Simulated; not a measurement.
Reactions of CH7OSbSi, SMILES `[OH][SbH][CH2][SiH3]`.

Gas-phase electronic energies from the program, PBE0-D4/def2-TZVP geometries. CCSD(T)/CBS adds triple-zeta CCSD(T) − MP2 to the extrapolated MP2 energy (def2 sets, frozen cores). This one scheme is used for every species, atoms too. Functionals use def2-TZVPP. No spin–orbit coupling; open shells (•) take unrestricted orbitals. Spin–orbit coupling would lower the free atoms: a little for C, O, Si. Elements past krypton have def2 core potentials. Bonds to As, Sb are less sure, by a few kJ/mol each and by 10 to 20 or more in all where they break to atoms, as the def2 sets lack core-valence functions. Scalar relativity is left out up to krypton. One conformer a species, not always the lowest.

```
                                                                             reaction  CCSD/CBS(def2) (kcal/mol)  ωB97M-V (kcal/mol)  B2PLYP (kcal/mol)  r2SCAN-D4 (kcal/mol)  CCSD(T)/CBS(def2) (kcal/mol)
              `[OH][SbH][CH2][SiH3]` + `FC1=CB1` → `FC1=CB1[SiH3]` + `[CH3][SbH][OH]`                        1.7                 2.6                1.0                   0.9                           1.9
               `[OH][SbH][CH2][SiH3]` + `N[SiH3]` → `[OH][SbH][NH][SiH3]` + `C[SiH3]`                       -6.6                -6.7               -7.7                  -7.1                          -6.6
`[OH][SbH][CH2][SiH3]` + `C[CH](S)[SbH2]` → `[SiH3][CH](S)[SbH2]` + `C[CH2][SbH][OH]`                        3.3                 3.8                3.5                   3.8                           3.3
        `[OH][SbH][CH2][SiH3]` + `NC#C[SiH3]` → `NC#C[SiH2][SiH3]` + `[CH3][SbH][OH]`                        1.0                 1.8                0.5                  -0.7                           1.1
              `[OH][SbH][CH2][SiH3]` + `N=C(N)O` → `N=C(N)O[SiH3]` + `[CH3][SbH][OH]`                      -18.3               -17.4              -19.0                 -17.6                         -17.7
                       `[OH][SbH][CH2][SiH3]` → `[CH2]` (triplet) + `[OH][SbH][SiH3]`                      103.5               106.9              103.1                  99.6                         106.6
     `[OH][SbH][CH2][SiH3]` + `O[AsH][SiH3]` → `[OH][SbH][OH]` + `[SiH3]C[AsH][SiH3]`                      -10.6                -9.4              -10.1                 -10.4                         -10.8
                              `[OH][SbH][CH2][SiH3]` + H₂ → `[SiH3][CH2][SbH2]` + H₂O                       -4.2                -3.1               -3.0                  -1.8                          -3.0
                                           `[OH][SbH][CH2][SiH3]` → `C[O][SbH][SiH3]`                       15.4                15.2               13.8                  13.8                          15.8
                                  `[OH][SbH][CH2][SiH3]` → C• + 7 H• + O• + Sb• + Si•                      818.7               826.4              814.7                 824.2                         831.0
```

Largest T1 diagnostic: 0.015, for `[OH][SbH][OH]`.

Wall times of runs on species here (2 to 13 atoms): PBE0-D4/def2-TZVPP single point (23 runs), 0.05 to 6 s each; r2SCAN-D4/def2-TZVPP single point (23 runs), 0.2 to 8 s each; B97M-V/def2-TZVPP single point (19 runs), 0.15 to 16 s each; PBE0-D4/def2-TZVP relaxation (23 runs), 0.15 to 99 s each; CCSD(T)/def2-TZVPP single point (23 runs), 0.1 s to 6.6 min each; PBE0-D4/def2-TZVP vibrational analysis (19 runs), 0.15 s to 3.7 min each. They ran on 2 to 4 threads of various AMD EPYC, Arm Neoverse and Intel Xeon processors (where recorded). Some hosts were shared, so the times are rough. The program was a development build.
